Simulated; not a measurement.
Results of a calculation; reference values are marked as such.
At I, 85 electrons, occupied as [Hg] 6p5.

Code: a radial shooting solver on a logarithmic mesh with Libxc functionals. Model: scalar-relativistic Kohn-Sham, PBE, spin-polarised, spherical densities, finite nucleus; open shells are filled with parallel spins first (spin-orbit coupling, left out, can overturn this in heavy ions); Fermi nuclear charge, rms radius 5.5391 fm.

Energy parts (eV):
part                       energy
total                  -622050.72
kinetic                 710143.03
electron-nucleus      -1558239.83
Hartree                 237230.85
exchange-correlation    -11184.78

Orbitals (lengths in bohr, moments of r in powers of bohr; <r^-3> diverges for s and p1/2):
orbital,occ.,eigenvalue (eV),<r^4>,<r>,<1/r>,<r^-3>
1s up,1,-95857.12,2.954e-07,0.01529,107.2,-
1s down,1,-95857.10,2.954e-07,0.01529,107.2,-
2s up,1,-17379.69,0.00004198,0.06431,25.21,-
2s down,1,-17379.69,0.00004198,0.06431,25.21,-
2p up,3,-14787.93,0.00003569,0.05883,21.86,34170
2p down,3,-14787.92,0.00003569,0.05883,21.86,34170
3s up,1,-4240.600,0.001496,0.1659,9.337,-
3s down,1,-4240.590,0.001496,0.1659,9.337,-
3p up,3,-3504.874,0.001698,0.1685,8.373,8037
3p down,3,-3504.862,0.001698,0.1685,8.373,8037
3d up,5,-2787.076,0.001304,0.1528,7.833,952.5
3d down,5,-2787.065,0.001304,0.1528,7.833,952.5
4s up,1,-998.7164,0.03185,0.3633,4.040,-
4s down,1,-998.6990,0.03184,0.3633,4.040,-
4p up,3,-757.6508,0.04308,0.3884,3.612,2018
4p down,3,-757.6324,0.04308,0.3884,3.612,2018
4d up,5,-488.7140,0.05655,0.4064,3.255,213.6
4d down,5,-488.6932,0.05654,0.4064,3.255,213.6
4f up,7,-194.5095,0.08088,0.4177,2.883,44.99
4f down,7,-194.4861,0.08087,0.4177,2.883,45.00
5s up,1,-186.3474,0.6898,0.7888,1.741,-
5s down,1,-186.2974,0.6896,0.7888,1.741,-
5p up,3,-116.8466,1.188,0.8951,1.498,408.9
5p down,3,-116.7991,1.186,0.8949,1.498,408.9
5d up,5,-39.6660,3.422,1.124,1.169,30.83
5d down,5,-39.5605,3.378,1.121,1.171,30.93
6s up,1,-19.5860,28.27,1.957,0.6594,-
6s down,1,-19.0654,28.10,1.951,0.6624,-
6p up,3,-6.9376,104.4,2.625,0.4851,39.50
6p down,2,-6.3542,110.8,2.646,0.4827,39.29

The highest occupied level is 6p down at -6.354 eV. The density falls to 0.001 e/bohr^3 at r = 4.66 bohr. The electron density at the nucleus is 3.807e+06 e/bohr^3 (large components only). The spin density at the nucleus is -6.226 e/bohr^3 (1s -0.430, 2s 0.144, 3s 0.151, 4s 0.077, 5s 0.423, 6s -6.591). Summed over all electrons, <r^2> = 76.48 bohr^2, which gives a Langevin (diamagnetic) susceptibility term of -60.6 x 10^-6 cm^3/mol. Spin moment in Bohr magnetons: 1.

Run time: the run behind this needed 0.29 s of wall time on one thread (processor not recorded).
